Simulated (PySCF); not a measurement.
C4H9NO, SMILES CO/C=C/CN. Atoms are numbered in the order given.

```xyz
15

C      2.4814    -0.1513     0.2750
O      1.6439    -1.0721    -0.3645
C      0.3194    -0.8673    -0.2807
C     -0.3353     0.1195     0.3488
C     -1.8328     0.2330     0.3269
N     -2.3683     1.3980    -0.3614
H      3.5141    -0.4799     0.1019
H      2.3514     0.8669    -0.1343
H      2.2889    -0.1164     1.3625
H     -0.2232    -1.6530    -0.8180
H      0.2140     0.9024     0.8825
H     -2.2236     0.2476     1.3594
H     -2.2584    -0.6741    -0.1361
H     -1.9708     1.4455    -1.2989
H     -2.0617     2.2492     0.1075
```
Charge 0, spin multiplicity 1.

Geometry optimised at PBE0-D3(BJ)/def2-SVP. The values are those of a single conformer.

Level of theory: PBE/def2-TZVP (PySCF).

Atomic charges (e):

| atom | IAO | meta-Löwdin |
|---|---|---|
| C1 | -0.22 | -0.14 |
| O2 | -0.29 | -0.28 |
| C3 | 0.03 | 0.06 |
| C4 | -0.28 | -0.24 |
| C5 | -0.15 | -0.11 |
| N6 | -0.58 | -0.50 |
| H7 | 0.16 | 0.13 |
| H8 | 0.13 | 0.11 |
| H9 | 0.14 | 0.11 |
| H10 | 0.15 | 0.12 |
| H11 | 0.13 | 0.11 |
| H12 | 0.14 | 0.12 |
| H13 | 0.14 | 0.11 |
| H14 | 0.25 | 0.21 |
| H15 | 0.24 | 0.21 |

**Question.** Give the Mayer and Wiberg (Löwdin basis) orders of the bonds. (The exact figures need the calculation; the answer reports its results.)

**Answer.** 
```json
[
 {"bond": "C1–O2", "Mayer": "0.98", "Wiberg": "1.49"},
 {"bond": "O2–C3", "Mayer": "1.17", "Wiberg": "1.67"},
 {"bond": "C3–C4", "Mayer": "1.75", "Wiberg": "1.99"},
 {"bond": "C4–C5", "Mayer": "1.01", "Wiberg": "1.26"},
 {"bond": "C5–N6", "Mayer": "1.04", "Wiberg": "1.47"},
 {"bond": "C1–H7", "Mayer": "0.97", "Wiberg": "0.93"},
 {"bond": "C1–H8", "Mayer": "0.96", "Wiberg": "0.93"},
 {"bond": "C1–H9", "Mayer": "0.96", "Wiberg": "0.92"},
 {"bond": "C3–H10", "Mayer": "0.97", "Wiberg": "0.84"},
 {"bond": "C4–H11", "Mayer": "0.94", "Wiberg": "0.82"},
 {"bond": "C5–H12", "Mayer": "0.95", "Wiberg": "0.85"},
 {"bond": "C5–H13", "Mayer": "0.95", "Wiberg": "0.85"},
 {"bond": "N6–H14", "Mayer": "0.94", "Wiberg": "0.95"},
 {"bond": "N6–H15", "Mayer": "0.94", "Wiberg": "0.96"}
]
```
